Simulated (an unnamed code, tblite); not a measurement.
Forces on ZnMe(CCH) (C₃H₄Zn) at its B3LYP-D4/def2-SVP geometry. The state is a singlet with charge 0.

The xTB rows come from tblite.

GFN1-xTB (tblite), largest force 2.46 eV/Å:

```xyz
8
positions Å, forces eV/Å
Zn    0.001   -0.033   -0.005    0.006   -0.290   -0.044
C     0.036   -1.951   -0.293    0.014   -0.772   -0.116
H    -0.076   -2.193   -1.363    0.045   -0.085    0.372
H    -0.781   -2.448    0.253    0.308    0.010   -0.230
H     0.988   -2.386    0.053   -0.351   -0.013   -0.155
C    -0.034    1.844    0.277   -0.046    2.427    0.365
C    -0.057    3.052    0.459    0.016   -0.848   -0.128
H    -0.077    4.115    0.619    0.008   -0.430   -0.065
```

GFN2-xTB (tblite), largest force 2.40 eV/Å:

```
Zn -0.002 0.094 0.014
C 0.013 -0.725 -0.109
H 0.063 -0.073 0.537
H 0.438 0.062 -0.320
H -0.501 0.029 -0.214
C -0.045 2.372 0.357
C 0.020 -1.051 -0.158
H 0.014 -0.709 -0.107
```

r2SCAN-D4/def2-TZVP (unnamed code), largest force 0.37 eV/Å:

```
Zn -0.003 0.139 0.021
C 0.001 -0.062 -0.009
H 0.031 0.084 0.299
H 0.226 0.155 -0.149
H -0.264 0.138 -0.093
C -0.006 0.280 0.042
C 0.007 -0.368 -0.055
H 0.007 -0.366 -0.055
```

Wall times with 8 atoms in the input: r2SCAN-D4/def2-TZVP single point in the unnamed code, 6 s on 4 threads, on Intel Xeon at 2.5 GHz. Time covers all that its run computed. The hosts were shared, so the times are rough. The unnamed code was a development build.
